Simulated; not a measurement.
Species: Pu IV. Configuration: [Hg] 5f(5/2: 6, 7/2: 0) 6p(1/2: 1, 3/2: 4) (not the ground configuration). All-electron calculation, Dirac Kohn-Sham, PBE, spin-unpolarised, spherical densities, finite nucleus; Fermi nuclear charge, rms radius 5.8948 fm. Program: a radial shooting solver on a logarithmic mesh with Libxc functionals.

Unscreened Slater integrals over Kohn-Sham orbitals (hartree). Large and small components are both included. Empty in this configuration: 5f7/2.

F0(5f5/2,5f5/2): 0.69852
F2(5f5/2,5f5/2): 0.34369
F4(5f5/2,5f5/2): 0.22267
F0(5f5/2,6p3/2): 0.56388
F2(5f5/2,6p3/2): 0.25174
G2(5f5/2,6p3/2): 0.16941
G4(5f5/2,6p3/2): 0.12464
F0(5f5/2,6p1/2): 0.61791
G2(5f5/2,6p1/2): 0.22343
F0(5f5/2,6s1/2): 0.65887
G3(5f5/2,6s1/2): 0.21473
F0(5f5/2,5f7/2): 0.68940
F2(5f5/2,5f7/2): 0.33876
F4(5f5/2,5f7/2): 0.21930
G2(5f5/2,5f7/2): 0.33838
G4(5f5/2,5f7/2): 0.21910
G6(5f5/2,5f7/2): 0.16011
F0(6p3/2,6p3/2): 0.50332
F2(6p3/2,6p3/2): 0.27652
F0(6p3/2,6p1/2): 0.53414
G2(6p3/2,6p1/2): 0.27542
F0(6p3/2,6s1/2): 0.55500
G1(6p3/2,6s1/2): 0.32806
F0(6p3/2,5f7/2): 0.55958
F2(6p3/2,5f7/2): 0.25325
G2(6p3/2,5f7/2): 0.17505
G4(6p3/2,5f7/2): 0.12807
F0(6p1/2,6p1/2): 0.57456
F0(6p1/2,6s1/2): 0.60287
G1(6p1/2,6s1/2): 0.41496
F0(6p1/2,5f7/2): 0.61216
G4(6p1/2,5f7/2): 0.16312
F0(6s1/2,6s1/2): 0.63723
F0(6s1/2,5f7/2): 0.65185
G3(6s1/2,5f7/2): 0.21656
F0(5f7/2,5f7/2): 0.68061
F2(5f7/2,5f7/2): 0.33425
F4(5f7/2,5f7/2): 0.21627
F6(5f7/2,5f7/2): 0.15799

The run behind this needed 0.15 s on one thread (processor not recorded).
